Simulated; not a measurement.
Results of a calculation; reference values are marked as such.
All-electron atom: Os2+ in [Xe] 4f14 5d6 (the NIST ground configuration). Code: a radial shooting solver on a logarithmic mesh with Libxc functionals. Model: Dirac Kohn-Sham, PBE, spin-unpolarised, spherical densities, finite nucleus; open shells fill j = l - 1/2 first; Fermi nuclear charge, rms radius 5.4126 fm.

Unscreened Slater integrals over Kohn-Sham orbitals (cm^-1). Large and small components are both included. Empty in this configuration: 6s1/2.

\begin{tabular}{lr}
integral & value \\ \hline
F0(5d5/2,5d5/2) & 115100 \\
F2(5d5/2,5d5/2) & 59227 \\
F4(5d5/2,5d5/2) & 38920 \\
F0(5d5/2,5d3/2) & 116990 \\
F2(5d5/2,5d3/2) & 60179 \\
G2(5d5/2,5d3/2) & 60113 \\
G4(5d5/2,5d3/2) & 39526 \\
F0(5d5/2,5p3/2) & 133150 \\
F2(5d5/2,5p3/2) & 64620 \\
G1(5d5/2,5p3/2) & 77111 \\
G3(5d5/2,5p3/2) & 47461 \\
F0(5d5/2,4f7/2) & 150090 \\
F2(5d5/2,4f7/2) & 33427 \\
F4(5d5/2,4f7/2) & 15398 \\
G1(5d5/2,4f7/2) & 11608 \\
G3(5d5/2,4f7/2) & 10497 \\
G5(5d5/2,4f7/2) & 8279.4 \\
F0(5d5/2,6s1/2) & 86509 \\
G2(5d5/2,6s1/2) & 24107 \\
F0(5d3/2,5d3/2) & 118980 \\
F2(5d3/2,5d3/2) & 61279 \\
F0(5d3/2,5p3/2) & 136210 \\
F2(5d3/2,5p3/2) & 67165 \\
G1(5d3/2,5p3/2) & 81558 \\
G3(5d3/2,5p3/2) & 50201 \\
F0(5d3/2,4f7/2) & 154640 \\
F2(5d3/2,4f7/2) & 35662 \\
G3(5d3/2,4f7/2) & 11480 \\
G5(5d3/2,4f7/2) & 9025.9 \\
F0(5d3/2,6s1/2) & 87162 \\
G2(5d3/2,6s1/2) & 22561 \\
F0(5p3/2,5p3/2) & 164600 \\
F2(5p3/2,5p3/2) & 88618 \\
F0(5p3/2,4f7/2) & 202910 \\
F2(5p3/2,4f7/2) & 62605 \\
G2(5p3/2,4f7/2) & 25229 \\
G4(5p3/2,4f7/2) & 20876 \\
F0(5p3/2,6s1/2) & 92161 \\
G1(5p3/2,6s1/2) & 8079.4 \\
F0(4f7/2,4f7/2) & 359710 \\
F2(4f7/2,4f7/2) & 175920 \\
F4(4f7/2,4f7/2) & 111420 \\
F6(4f7/2,4f7/2) & 80466 \\
F0(4f7/2,6s1/2) & 98120 \\
G3(4f7/2,6s1/2) & 2992.7 \\
F0(6s1/2,6s1/2) & 74901 \\
\end{tabular}

Cost: the run behind this took 0.27 s of wall time on one thread (processor not recorded).
